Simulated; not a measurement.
Md VI, 96 electrons, occupied as [Rn] 5f10. All-electron calculation, Dirac Kohn-Sham, PBE, spin-unpolarised, spherical densities, point nucleus; open shells fill j = l - 1/2 first. Program: a radial shooting solver on a logarithmic mesh with Libxc functionals.

Radial electron density D(r) = 4 pi r^2 rho(r):

| r (bohr) | D(r) (e/bohr) |
|---|---|
| 0.0005726 | 20.53 |
| 0.0006613 | 24.49 |
| 0.0007698 | 29.40 |
| 0.0008891 | 34.85 |
| 0.001027 | 41.15 |
| 0.001186 | 48.38 |
| 0.001369 | 56.59 |
| 0.001582 | 65.80 |
| 0.001841 | 76.61 |
| 0.002126 | 87.77 |
| 0.002456 | 99.67 |
| 0.002836 | 112.0 |
| 0.003275 | 124.5 |
| 0.003783 | 136.4 |
| 0.004404 | 147.8 |
| 0.005086 | 156.8 |
| 0.005873 | 163.2 |
| 0.006783 | 166.4 |
| 0.007834 | 166.3 |
| 0.009047 | 162.9 |
| 0.01053 | 156.7 |
| 0.01216 | 150.1 |
| 0.01405 | 145.0 |
| 0.01622 | 143.6 |
| 0.01874 | 147.8 |
| 0.02181 | 158.7 |
| 0.02519 | 173.4 |
| 0.02909 | 188.4 |
| 0.0336 | 198.4 |
| 0.0388 | 199.2 |
| 0.04481 | 190.2 |
| 0.05217 | 175.1 |
| 0.06024 | 164.5 |
| 0.06958 | 165.3 |
| 0.08035 | 178.1 |
| 0.0928 | 193.7 |
| 0.1072 | 198.1 |
| 0.1248 | 181.9 |
| 0.1441 | 154.2 |
| 0.1664 | 133.0 |
| 0.1922 | 131.3 |
| 0.2219 | 143.3 |
| 0.2584 | 148.8 |
| 0.2984 | 132.4 |
| 0.3446 | 100.5 |
| 0.398 | 71.28 |
| 0.4596 | 56.59 |
| 0.5308 | 53.60 |
| 0.618 | 51.85 |
| 0.7137 | 45.57 |
| 0.8242 | 36.38 |
| 0.9519 | 27.80 |
| 1.099 | 21.12 |
| 1.27 | 15.67 |
| 1.478 | 10.49 |
| 1.707 | 6.262 |
| 1.971 | 3.155 |
| 2.277 | 1.307 |
| 2.629 | 0.4338 |
| 3.036 | 0.1111 |
| 3.535 | 0.01890 |
| 4.082 | 0.002448 |
| 4.715 | 0.0002114 |

D(r) has 4 maxima, at r = 0.00723, 0.0364, 0.104, 0.250 bohr, and minima at 0.0157, 0.0642, 0.180 bohr, inside which lie 2.13, 10.75, 30.23 electrons.

The run behind this took 0.18 s of wall time on one thread (processor not recorded).
